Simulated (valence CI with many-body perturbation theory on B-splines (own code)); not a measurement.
**Cf35+: electric-dipole lines**

Method: configuration interaction combined with many-body perturbation theory (CI+MBPT): three valence electrons over a frozen Dirac-Fock core [Kr] 4d10 4f14, radial functions for each j: 11 s, 11 p, 10 d, 8 f, 5 g, 2 h, with the one-electron correlation potential Σ1, the two-electron term Σ2, the three-electron term Σ3, Breit, model QED; selected CI, second order for the rest, scaled by the run's own slope (own B-spline code, finite nucleus).

The last digits are not significant, and no measured levels were compared; by estimate large intervals hold to a few tenths of a per cent, small ones and those within an open d or f shell to about a per cent. The list stops below the first excitations out of the core.

Lines 1 to 9 of 9 in falling wavelength, among levels below 1872600 cm⁻¹, chosen from the strongest by gf and those to the six lowest levels. Wavelengths and rates use the calculated energies. Electric multipoles are in the length gauge, E1 and E2 with the static RPA response of the core. Weak lines are less certain than strong ones. Lines between different terms over intervals too small for the method are left out, as are lines whose strength nearly cancels. The highest levels of a list are the least certain.

Levels are named by their leading jj configuration (3d3/2^4 stands for four electrons in 3d with j = 3/2), which in mixed levels can hold well under half, so a name can repeat and another be missing. Letters in brackets count levels of one name in rising energy.

```
λ vac (nm)                       Upper               Lower   A (s⁻¹)  S (a.u.)
     41.57          (5s^2 5p3/2) J=3/2  (5s 5p1/2^2) J=1/2  5.05e+06  7.16e-04
     17.53  (5s 5p1/2 5p3/2) J=3/2 [a]  (5s^2 5p3/2) J=3/2  2.83e+09  3.01e-02
     16.16      (5s 5p1/2 5p3/2) J=5/2  (5s^2 5p3/2) J=3/2  1.59e+10  1.99e-01
     15.47          (5s 5p1/2^2) J=1/2  (5s^2 5p1/2) J=1/2  3.57e+10  1.30e-01
     14.70  (5s 5p1/2 5p3/2) J=3/2 [b]  (5s^2 5p3/2) J=3/2  2.24e+10  1.40e-01
     14.56      (5s 5p1/2 5p3/2) J=1/2  (5s^2 5p3/2) J=3/2  2.73e+10  8.33e-02
     6.861  (5s 5p1/2 5p3/2) J=3/2 [a]  (5s^2 5p1/2) J=1/2  7.59e+09  4.84e-03
     6.379  (5s 5p1/2 5p3/2) J=3/2 [b]  (5s^2 5p1/2) J=1/2  6.34e+11  3.25e-01
     6.354      (5s 5p1/2 5p3/2) J=1/2  (5s^2 5p1/2) J=1/2  1.01e+12  2.57e-01
```

Time and hardware: the run behind this took 1.8 min of wall time on one thread of Arm Neoverse V1. The host was shared with other jobs.
